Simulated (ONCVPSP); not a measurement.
**Logarithmic derivatives: Ag (Z = 47), ONCV**

| Property | Result |
| --- | --- |
| Element | silver |
| Generator | ONCVPSP 4.0.1 |
| Type | optimised norm-conserving Vanderbilt (ONCV) |
| Functional | PBEsol |
| Relativity | scalar-relativistic |
| Frozen core | [Ar] 3d10 4s2 |
| Valence charge | 17 |
| Reference configuration | 4p6 4d10 5s1 |
| Partial waves | 5s: rc 2.55 bohr, ncon 4, nbas 7, qcut 2.7 1/bohr, 1 projector; 4p: rc 1.10 bohr, ncon 3, nbas 7, qcut 8.1 1/bohr, 2 projectors, debl 2.6 Ha; 4d: rc 1.35 bohr, ncon 4, nbas 7, qcut 6.5 1/bohr, 1 projector |
| Local potential | polynomial inside 0.90 bohr (lpopt 4, dvloc0 0 Ha) |
| Core correction | polynomial model core, fcfact 0.15 |

The phase is arctan(r·R′/R) of the radial function R(r), unwrapped; energies in Ha, scanned from -4 to 5 Ha. A pole is an energy at which the radial function vanishes at the test radius. The pseudo phase is shifted by a multiple of π to meet the all-electron one at the reference energy, and phase errors are pseudo minus all-electron; the curves can meet again beyond the range given. Levels narrower than the energy grid can be missing from the lists of poles. n/a: not evaluated, since a narrow level or a reset projector energy made the automatic matching unsafe.

```json
{"channel": "s", "radius (bohr)": "2.59", "reference energy (Ha)": "-0.16", "poles, all-electron": "0.92", "poles, pseudo": "0.72, 1.85", "unbroken range about the reference energy with phases within 0.05 rad": "n/a", "phase error 1 Ha above the reference energy (rad)": "n/a"}
{"channel": "p", "radius (bohr)": "1.12", "reference energy (Ha)": "-2.15", "poles, all-electron": "1.63", "poles, pseudo": "1.63", "unbroken range about the reference energy with phases within 0.05 rad": "the whole range", "phase error 1 Ha above the reference energy (rad)": "+0.000"}
{"channel": "d", "radius (bohr)": "1.37", "reference energy (Ha)": "-0.27", "poles, all-electron": "1.81", "poles, pseudo": "1.82", "unbroken range about the reference energy with phases within 0.05 rad": "the whole range", "phase error 1 Ha above the reference energy (rad)": "+0.000"}
```

Note: ghosts flagged at negative energy: s at -230.6 eV; no localised positive-energy state flagged. A true bound ghost makes a file unfit for plane-wave use.

Phases in the d channel:

```tsv
E (Ha)	all-electron	pseudo
-3.98	1.160	1.160
-3.50	1.106	1.106
-3.02	1.030	1.030
-2.54	0.912	0.912
-2.06	0.714	0.714
-1.58	0.351	0.351
-1.10	-0.240	-0.240
-0.62	-0.799	-0.799
-0.14	-1.127	-1.127
0.34	-1.311	-1.311
0.82	-1.425	-1.425
1.30	-1.505	-1.505
1.78	-1.567	-1.566
2.26	-1.620	-1.618
2.74	-1.668	-1.666
3.22	-1.717	-1.714
3.70	-1.770	-1.766
4.18	-1.834	-1.827
4.66	-1.916	-1.905
```

Run time: the ONCVPSP run behind this took 3.4 s (wall time) on one thread (processor not recorded).
